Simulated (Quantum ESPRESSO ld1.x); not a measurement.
U23+, 69 electrons, occupied as [Xe] 4f14 5d1. All-electron calculation, scalar-relativistic Kohn-Sham, LDA (Slater exchange, Perdew-Zunger correlation), spin-polarised, spherical densities, point nucleus; open shells are filled with parallel spins first. Program: ld1.x of Quantum ESPRESSO 7.5.

Normalised radial functions P(r) = r R(r), r in bohr:

r            5s up  5s down
0.000625    0.1167   0.1168
0.0007103   0.1270   0.1272
0.0008138   0.1388   0.1390
0.0009324   0.1514   0.1516
0.00106     0.1640   0.1642
0.001214    0.1781   0.1783
0.00138     0.1919   0.1922
0.001581    0.2072   0.2075
0.001811    0.2228   0.2231
0.002058    0.2377   0.2380
0.002358    0.2532   0.2535
0.002702    0.2682   0.2685
0.003071    0.2811   0.2815
0.003518    0.2932   0.2935
0.004031    0.3025   0.3029
0.004581    0.3081   0.3085
0.005249    0.3093   0.3097
0.005965    0.3051   0.3054
0.006834    0.2933   0.2937
0.00783     0.2728   0.2731
0.008899    0.2440   0.2443
0.0102      0.2022   0.2025
0.01168     0.1480   0.1482
0.01328     0.0853   0.0854
0.01521     0.0070   0.0070
0.01743    -0.0813  -0.0814
0.01981    -0.1701  -0.1703
0.02269    -0.2650  -0.2653
0.02579    -0.3474  -0.3479
0.02955    -0.4180  -0.4185
0.03385    -0.4590  -0.4596
0.03847    -0.4597  -0.4603
0.04408    -0.4097  -0.4103
0.0505     -0.3015  -0.3019
0.0574     -0.1478  -0.1480
0.06576     0.0585   0.0586
0.07474     0.2704   0.2708
0.08562     0.4777   0.4783
0.0981      0.6203   0.6211
0.1115      0.6536   0.6544
0.1277      0.5502   0.5509
0.1463      0.2994   0.2997
0.1663     -0.0401  -0.0403
0.1906     -0.4380  -0.4387
0.2183     -0.7699  -0.7710
0.2481     -0.9242  -0.9254
0.2843     -0.8470  -0.8478
0.3231     -0.5348  -0.5349
0.3702     -0.0068  -0.0061
0.4241      0.6008   0.6023
0.482       1.1098   1.1116
0.5522      1.4596   1.4611
0.6327      1.5478   1.5481
0.7191      1.4052   1.4043
0.8238      1.0948   1.0933
0.9438      0.7335   0.7321
1.073       0.4353   0.4343
1.229       0.2116   0.2112
1.397       0.0903   0.0902
1.6         0.0298   0.0298
1.833       0.0077   0.0077
2.084       0.0017   0.0017
2.387       0.0003   0.0003

5s up: eigenvalue -805.12 eV, 4 radial nodes at r = 0.0154, 0.0634, 0.164, 0.371 bohr, <r> = 0.636 bohr, 90 % of the charge inside 0.889 bohr. 5s down: eigenvalue -803.79 eV, 4 radial nodes at r = 0.0154, 0.0634, 0.164, 0.371 bohr, <r> = 0.636 bohr, 90 % of the charge inside 0.889 bohr.

Run time: the run behind this needed 0.82 s (wall time) on one thread (processor not recorded).
